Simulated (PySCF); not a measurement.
Choosing a molecule for a target property.

All species are isolated and taken at one optimised geometry, non-relativistic unless stated; the electronic structure was computed with PySCF and density fitting.

The conformers computed, where there is a choice (atom-mapped SMILES and torsion angles):
- `[CH3:1][O:2][Si:3]([Cl:4])([CH:5]=[O:6])[O:7][CH3:8]`: C1–O2–Si3–Cl4 -62°, O2–Si3–C5–O6 -41°, O2–Si3–O7–C8 64°
- `[CH3:1][O:2][Si@@H:3]([Cl:4])[O:5][CH2:6][CH:7]=[O:8]`: C1–O2–Si3–Cl4 57°, O2–Si3–O5–C6 48°, Si3–O5–C6–C7 -171°, O5–C6–C7–O8 -179°

The conformers of `C[Si]1(Cl)OCOCO1` and `CO[C@@H]1CO[Si@H](Cl)O1` aren't listed.

Question: Wanted: HOMO–LUMO gap below 7 eV (B3LYP/def2-SVPD) and HOMO energy above -7.2 eV (B3LYP/def2-SVPD), at GFN2-xTB geometries. Which candidate meets both?
A. `C(=O)CO[Si@H](Cl)OC`
B. `O([Si](C=O)(Cl)OC)C`
C. `C1O[Si](OCO1)(Cl)C`
D. `CO[C@@H]1CO[Si@H](Cl)O1`

Answer: B. Computed values:
```
                species  HOMO–LUMO gap  HOMO energy
    O([Si](C=O)(Cl)OC)C        4.92 eV     -6.95 eV
    C(=O)CO[Si@H](Cl)OC        6.13 eV     -7.54 eV
CO[C@@H]1CO[Si@H](Cl)O1        8.18 eV     -7.90 eV
     C1O[Si](OCO1)(Cl)C        8.29 eV     -8.11 eV
```

Time and hardware: 4 timed runs behind this (TDDFT B3LYP/def2-SVPD; inputs of 15 atoms) took 89 s to 1.8 min of wall time each, on one thread of Arm Neoverse N1. The hosts were shared, so the times are rough.
